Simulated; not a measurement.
Problem. Isoelectronic series with 7 electrons, each ion in its NIST ground configuration. Method: scalar-relativistic Kohn-Sham, r2SCAN, spin-polarised, spherical densities, finite nucleus; open shells are filled with parallel spins first (spin-orbit coupling, left out, can overturn this in heavy ions); meta-GGA in the generalised Kohn-Sham scheme; Fermi nuclear charge, rms radius of each element as measured or else 0.836 A^(1/3) + 0.57 fm; computed with a radial shooting solver on a logarithmic mesh with Libxc functionals. Total energies (hartree) and mean radii <r> (bohr) (* marks an orbital that is empty in some or all of the ions):

ion    configuration  E (hartree)  2p down*    2p up  2s down
N       [He] 2s2 2p3    -54.61627     1.632    1.414    1.382
P8+     [He] 2s2 2p3   -306.41503    0.4344   0.4217   0.4820
V16+    [He] 2s2 2p3   -769.68435    0.2545   0.2503   0.2911
Ga24+   [He] 2s2 2p3  -1449.08200    0.1797   0.1776   0.2075
Ag40+   [He] 2s2 2p3  -3487.67108    0.1123   0.1115   0.1297
Cs48+   [He] 2s2 2p3   -4870.1237   0.09406  0.09350   0.1082
Eu56+   [He] 2s2 2p3   -6516.6307   0.08065  0.08024  0.09211
Lu64+   [He] 2s2 2p3   -8450.2047   0.07032  0.07001  0.07950
Au72+   [He] 2s2 2p3  -10701.4559   0.06210  0.06186  0.06928
Fr80+   [He] 2s2 2p3  -13310.8517   0.05537  0.05518  0.06073
Lr96+   [He] 2s2 2p3  -19852.4942   0.04498  0.04486  0.04693

Estimate the row of Am88+ ([He] 2s2 2p3).

Solution. E (hartree) -16334.4448; 2p down* 0.04976; 2p up 0.04961; 2s down 0.05339.

Time and hardware: 12 timed runs behind this took 0.09 to 0.15 s of wall time each (median 0.1 s), on one thread (processor not recorded).
